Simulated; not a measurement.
# Molecular dynamics of H$_{8}$N$_{2}$OSi

Input:

```yaml
crystal:
  periodic: [false, false, false]
  atoms:
    - { symbol: Si, position_ang: [0.449423, -0.490673, 0.043248] }
    - { symbol: O, position_ang: [-1.475292, -0.150435, -0.449315] }
    - { symbol: H, position_ang: [0.444577, -1.592522, -0.982252] }
    - { symbol: H, position_ang: [1.940954, -0.466786, 0.368413] }
    - { symbol: "N", position_ang: [-0.103317, -0.500568, 1.664899] }
    - { symbol: H, position_ang: [-0.792392, 0.82349, -0.917733] }
    - { symbol: "N", position_ang: [0.375602, 1.170253, -0.878582] }
    - { symbol: H, position_ang: [-1.800352, -0.773497, -1.108153] }
    - { symbol: H, position_ang: [0.52879, -0.634129, 2.442421] }
    - { symbol: H, position_ang: [-1.087673, -0.569826, 1.8874] }
    - { symbol: H, position_ang: [0.889917, 1.205719, -1.757308] }
    - { symbol: H, position_ang: [0.629662, 1.978974, -0.313039] }
basis:
  gaussian: { orbitals: def2-SVP }
hamiltonian:
  xc: pbe0
  dispersion: d4
md:
  timestep: 0.5
  n_steps: 200
  ensemble: nve
  temperature: 100.0
  initial_velocities: maxwell_boltzmann
  seed: 7596
```

Launched with:

```bash
$ dft run input.yaml --threads 2 --pin off --max-ram 3072MiB --backend cpu --events-out ev --progress --plain --runs-dir out
```

It starts at the highest image of a converged band, a first-order saddle point between two minima.

Output, in part (step lines, the closing report, with atoms numbered from 0):

```
md step     0: t =     0.00 fs  T =   100.0 K  F+E_penalty+E_count = -13020.51576146 eV  E_kin = 0.129260 eV  conserved = -13020.38650146 eV  (24 SCF iters)
md step     1: t =     0.50 fs  T =    98.6 K  F+E_penalty+E_count = -13020.51385652 eV  E_kin = 0.127396 eV  conserved = -13020.38646027 eV  (25 SCF iters)
md step     2: t =     1.00 fs  T =    94.6 K  F+E_penalty+E_count = -13020.50858622 eV  E_kin = 0.122243 eV  conserved = -13020.38634313 eV  (25 SCF iters)
md step     3: t =     1.50 fs  T =    89.4 K  F+E_penalty+E_count = -13020.50178668 eV  E_kin = 0.115587 eV  conserved = -13020.38619951 eV  (25 SCF iters)
md step     4: t =     2.00 fs  T =    84.8 K  F+E_penalty+E_count = -13020.49569559 eV  E_kin = 0.109602 eV  conserved = -13020.38609387 eV  (25 SCF iters)
md step     5: t =     2.50 fs  T =    81.9 K  F+E_penalty+E_count = -13020.49196238 eV  E_kin = 0.105892 eV  conserved = -13020.38607085 eV  (26 SCF iters)
md step     6: t =     3.00 fs  T =    81.1 K  F+E_penalty+E_count = -13020.49096378 eV  E_kin = 0.104833 eV  conserved = -13020.38613119 eV  (26 SCF iters)
md step     7: t =     3.50 fs  T =    81.7 K  F+E_penalty+E_count = -13020.49180125 eV  E_kin = 0.105570 eV  conserved = -13020.38623110 eV  (26 SCF iters)
[... lines left out ...]
Total energy: -13020.86519960 eV, -478.5079702260 hartree
Atom 0 at     0.192895    -0.773475     0.168314 Å, force    -1.162331     0.408907    -1.260755 eV/Å
Atom 1 at    -1.291493    -0.194358    -0.561162 Å, force     1.274927    -0.816256     0.838806 eV/Å
Atom 2 at     0.275566    -2.221737    -0.175371 Å, force    -0.313113    -0.328332    -0.310543 eV/Å
Atom 3 at     1.565668    -0.310541    -0.148455 Å, force     0.076677     0.016849    -0.025375 eV/Å
Atom 4 at     0.017652    -0.521944     1.830322 Å, force     0.322012     0.414342     0.846084 eV/Å
Atom 5 at    -0.421537     1.921440    -1.555453 Å, force     0.129086     0.048414     0.301648 eV/Å
Atom 6 at     0.480436     1.694634    -1.133677 Å, force     0.521037     0.542183    -0.375759 eV/Å
Atom 7 at    -1.573247    -0.701577    -1.326380 Å, force     0.060858    -0.204430    -0.019527 eV/Å
Atom 8 at     0.836984    -0.357578     2.413561 Å, force    -0.345753    -0.046451    -0.159741 eV/Å
Atom 9 at    -0.765585    -0.896747     2.341469 Å, force    -0.146441    -0.010901     0.170626 eV/Å
Atom 10 at     1.167300     1.678120    -1.899124 Å, force    -0.200133     0.105542     0.348612 eV/Å
Atom 11 at     0.760757     2.446999    -0.493800 Å, force    -0.216827    -0.129868    -0.354076 eV/Å
Dipole moment:     0.117004     0.252111    -0.143143 e Å
```

The steps, from the saved trajectory:

| time (fs) | T (K) | potential energy less start (eV) | conserved less start (meV/atom) |
| --- | --- | --- | --- |
| 0.0 | 100 | 0.000 | 0.00 |
| 3.0 | 81 | 0.025 | 0.03 |
| 6.0 | 81 | 0.026 | 0.03 |
| 9.0 | 110 | -0.012 | 0.01 |
| 12.0 | 134 | -0.044 | 0.02 |
| 15.0 | 168 | -0.087 | 0.03 |
| 18.0 | 222 | -0.158 | 0.00 |
| 21.0 | 264 | -0.212 | 0.03 |
| 24.0 | 310 | -0.272 | 0.01 |
| 27.0 | 331 | -0.299 | 0.00 |
| 30.0 | 321 | -0.285 | 0.02 |
| 33.0 | 295 | -0.252 | 0.00 |
| 36.0 | 244 | -0.186 | 0.02 |
| 39.0 | 224 | -0.160 | 0.03 |
| 42.0 | 240 | -0.181 | 0.00 |
| 45.0 | 239 | -0.180 | 0.02 |
| 48.0 | 235 | -0.174 | 0.01 |
| 51.0 | 219 | -0.154 | 0.00 |
| 54.0 | 179 | -0.102 | 0.02 |
| 57.0 | 149 | -0.063 | 0.01 |
| 60.0 | 126 | -0.034 | 0.02 |
| 63.0 | 130 | -0.039 | 0.03 |
| 66.0 | 169 | -0.089 | 0.01 |
| 69.0 | 208 | -0.139 | 0.02 |
| 72.0 | 234 | -0.173 | 0.01 |
| 75.0 | 230 | -0.168 | 0.00 |
| 78.0 | 209 | -0.140 | 0.03 |
| 81.0 | 223 | -0.159 | 0.01 |
| 84.0 | 258 | -0.204 | 0.01 |
| 87.0 | 300 | -0.258 | 0.02 |
| 90.0 | 338 | -0.308 | 0.00 |
| 93.0 | 337 | -0.307 | 0.02 |
| 96.0 | 338 | -0.308 | 0.02 |
| 99.0 | 362 | -0.339 | 0.01 |

All steps were run. The conserved energy stayed within 0.036 meV per atom of its start (net change 0.01 meV per atom), so the integration is sound. The system heated up, since it started high on the potential surface and ran downhill. A run of 0.1 ps of so small a system gives no equilibrium averages. The orbitals stay closed-shell, which can raise the energy where a bond breaks towards radicals; this wasn't checked here.

The step under study would form Si1–N7, O2–H6 and break Si1–O2, H6–N7. These pairs go: Si1–N7 1.90 → 2.81 Å, O2–H6 1.28 → 2.49 Å, Si1–O2 2.02 → 1.75 Å, H6–N7 1.22 → 1.02 Å. In the last frame they stand as before the step (other bonds may differ from the relaxed reactants and products). It ends as H3N + H5NOSi. Pairs count as bonded within 1.25 times the sum of covalent radii (0.12 Å more for H–H).

Last frame:

```xyz
12
Properties=species:S:1:pos:R:3
Si 0.193 -0.773 0.168
O -1.292 -0.194 -0.561
H 0.276 -2.222 -0.175
H 1.566 -0.310 -0.148
N 0.018 -0.522 1.830
H -0.421 1.921 -1.556
N 0.480 1.695 -1.134
H -1.573 -0.702 -1.326
H 0.837 -0.358 2.414
H -0.766 -0.897 2.341
H 1.167 1.678 -1.899
H 0.761 2.447 -0.494
```

The run took 12 min on 2 threads of Arm Neoverse N1, with other jobs on the host, peak memory 0.2 GiB.
